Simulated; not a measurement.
**A relaxation, step by step**

CH₇NOSi, singlet, PBE0-D4/def2-TZVP. Settings:

```yaml
hamiltonian: {xc: pbe0, dispersion: d4}
relax: {f_tol: 0.005, max_steps: 200}
```

Start, a step off a saddle point along its unstable mode:

```csv
atom,x (Å),y (Å),z (Å)
Si1,-0.8475,0.3219,-0.0296
N2,0.9025,0.6682,-0.8711
O3,-1.3021,-1.2438,0.1674
C4,-0.0699,-1.0313,1.0339
H5,1.2679,0.1243,-0.1757
H6,-1.0242,1.4862,0.8859
H7,-1.6329,0.7808,-1.2733
H8,1.2638,1.6138,-0.8222
H9,1.0664,0.2431,-1.7745
H10,0.6788,-1.8193,0.7678
H11,-0.3027,-1.1437,2.0915
```

```
step  energy less the last (meV)  largest force component (eV/Å)
   1                       837.0                           2.324
   2                       580.2                           0.410
   3                       478.8                           0.595
   4                       361.3                           1.052
   5                       249.7                           1.000
   6                       145.6                           0.929
   7                        29.3                           0.424
   8                        20.7                           0.323
   9                         2.3                           0.057
  10                         1.3                           0.043
  11                         0.6                           0.069
  12                         0.1                           0.008
  13                         0.0                           0.007
  14                         0.0                           0.006
  15                         0.0                           0.002
```

Step 7, positions (Å) and forces (eV/Å):

```csv
atom,x,y,z,Fx,Fy,Fz
Si1,-0.857,0.159,0.043,0.179,0.334,-0.180
N2,1.059,0.921,-0.811,-0.008,-0.087,-0.199
O3,-1.771,-0.951,0.891,0.128,-0.424,0.267
C4,-0.327,-1.300,0.964,-0.154,0.062,-0.026
H5,1.815,0.738,-0.169,0.094,0.080,0.252
H6,-0.963,1.488,0.704,0.007,-0.053,-0.066
H7,-1.301,0.128,-1.376,0.031,0.018,0.046
H8,1.068,1.903,-1.057,-0.003,0.148,0.042
H9,1.272,0.400,-1.651,-0.054,-0.083,-0.133
H10,-0.073,-2.250,0.484,-0.146,0.039,0.070
H11,0.077,-1.237,1.978,-0.073,-0.035,-0.074
```

Step 9, positions (Å) and forces (eV/Å):

```
atom       x       y       z      Fx      Fy      Fz
 Si1  -0.829   0.159   0.057  -0.005   0.015  -0.035
  N2   1.076   0.940  -0.826   0.041  -0.033   0.003
  O3  -1.765  -0.926   0.946  -0.003  -0.044   0.057
  C4  -0.356  -1.345   0.944  -0.014   0.055  -0.045
  H5   1.784   0.984  -0.101  -0.037   0.014  -0.030
  H6  -0.894   1.485   0.723   0.024  -0.014  -0.008
  H7  -1.309   0.148  -1.348   0.022   0.000   0.015
  H8   0.973   1.867  -1.227   0.007  -0.010  -0.001
  H9   1.414   0.316  -1.553  -0.025   0.027   0.042
 H10  -0.196  -2.304   0.449   0.008   0.001  -0.006
 H11   0.102  -1.323   1.935  -0.018  -0.011   0.009
```

Step 11, positions (Å) and forces (eV/Å):

```csv
atom,x,y,z,Fx,Fy,Fz
Si1,-0.830,0.168,0.066,0.009,-0.025,0.013
N2,1.073,0.939,-0.821,0.045,0.047,-0.010
O3,-1.760,-0.919,0.963,-0.014,0.016,-0.032
C4,-0.357,-1.347,0.928,0.012,-0.008,0.027
H5,1.759,1.060,-0.083,-0.043,-0.009,-0.061
H6,-0.878,1.489,0.739,0.003,0.004,0.001
H7,-1.311,0.161,-1.337,-0.016,0.005,-0.004
H8,0.957,1.830,-1.296,0.016,-0.069,0.029
H9,1.446,0.269,-1.487,-0.020,0.038,0.046
H10,-0.211,-2.300,0.415,0.000,-0.004,-0.004
H11,0.113,-1.350,1.914,0.009,0.004,-0.005
```

Last step (15):

```json
{"atom": "Si1", "x (Å)": "-0.8284", "y (Å)": "0.1714", "z (Å)": "0.0708"}
{"atom": "N2", "x (Å)": "1.0722", "y (Å)": "0.9398", "z (Å)": "-0.8191"}
{"atom": "O3", "x (Å)": "-1.7610", "y (Å)": "-0.9221", "z (Å)": "0.9556"}
{"atom": "C4", "x (Å)": "-0.3564", "y (Å)": "-1.3507", "z (Å)": "0.9225"}
{"atom": "H5", "x (Å)": "1.7503", "y (Å)": "1.1015", "z (Å)": "-0.0832"}
{"atom": "H6", "x (Å)": "-0.8697", "y (Å)": "1.4871", "z (Å)": "0.7558"}
{"atom": "H7", "x (Å)": "-1.3177", "y (Å)": "0.1816", "z (Å)": "-1.3300"}
{"atom": "H8", "x (Å)": "0.9516", "y (Å)": "1.8050", "z (Å)": "-1.3356"}
{"atom": "H9", "x (Å)": "1.4565", "y (Å)": "0.2451", "z (Å)": "-1.4495"}
{"atom": "H10", "x (Å)": "-0.2101", "y (Å)": "-2.3004", "z (Å)": "0.4042"}
{"atom": "H11", "x (Å)": "0.1128", "y (Å)": "-1.3581", "z (Å)": "1.9085"}
```

The run took about 27 s on 4 CPU threads of an Arm Neoverse V2 (shared host).
